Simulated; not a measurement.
Species: Po+. Configuration: [Hg] 6p3.

Method: scalar-relativistic Kohn-Sham, TASK exchange with Perdew-Wang LDA correlation, spin-polarised, spherical densities, finite nucleus; open shells are filled with parallel spins first (spin-orbit coupling, left out, can overturn this in heavy ions); meta-GGA in the generalised Kohn-Sham scheme; Fermi nuclear charge, rms radius 5.5628 fm; computed with a radial shooting solver on a logarithmic mesh with Libxc functionals.

Energy parts (hartree):
| part | energy |
|---|---|
| total | -22185.6429 |
| kinetic | 25234.7330 |
| electron-nucleus | -55485.5693 |
| Hartree | 8465.3275 |
| exchange-correlation | -400.1341 |

Orbitals (lengths in bohr, moments of r in powers of bohr; r(max) is where P^2 peaks):
orbital,occ.,eigenvalue (hartree),<1/r>,r(max)
1s up,1,-3430.200,105.2,0.009481
1s down,1,-3430.197,105.2,0.009481
2s up,1,-620.8508,24.73,0.05527
2s down,1,-620.8501,24.73,0.05527
2p up,3,-529.8161,21.53,0.04623
2p down,3,-529.8142,21.53,0.04623
3s up,1,-151.4605,9.168,0.1559
3s down,1,-151.4594,9.168,0.1559
3p up,3,-125.4625,8.244,0.1565
3p down,3,-125.4611,8.244,0.1565
3d up,5,-99.61707,7.715,0.1276
3d down,5,-99.61573,7.715,0.1276
4s up,1,-35.76632,3.959,0.3499
4s down,1,-35.76391,3.959,0.3499
4p up,3,-27.20743,3.548,0.3699
4p down,3,-27.20472,3.548,0.3699
4d up,5,-17.48950,3.194,0.3750
4d down,5,-17.48632,3.194,0.3750
5s up,1,-6.83826,1.693,0.7544
5s down,1,-6.83118,1.692,0.7547
4f up,7,-6.79607,2.814,0.3349
4f down,7,-6.79241,2.815,0.3349
5p up,3,-4.37115,1.455,0.8401
5p down,3,-4.36639,1.454,0.8406
5d up,5,-1.59523,1.119,0.9953
5d down,5,-1.57927,1.131,0.9945
6s up,1,-1.00650,0.6329,1.797
6s down,1,-0.89989,0.6681,1.739
6p up,3,-0.53131,0.4938,2.234

The highest occupied level is 6p up at -14.458 eV. Spin moment in Bohr magnetons: 3. The density falls to 0.001 e/bohr^3 at r = 4.29 bohr. The spin density at the nucleus is -66.63 e/bohr^3 (1s -5.93, 2s 0.27, 3s 0.47, 4s -0.02, 5s 4.02, 6s -65.44).

Empty levels of this run are not shown, since the potential may be unsettled where no density lies.

Cost: the calculation behind this took 0.34 s of wall time on one thread (processor not recorded).
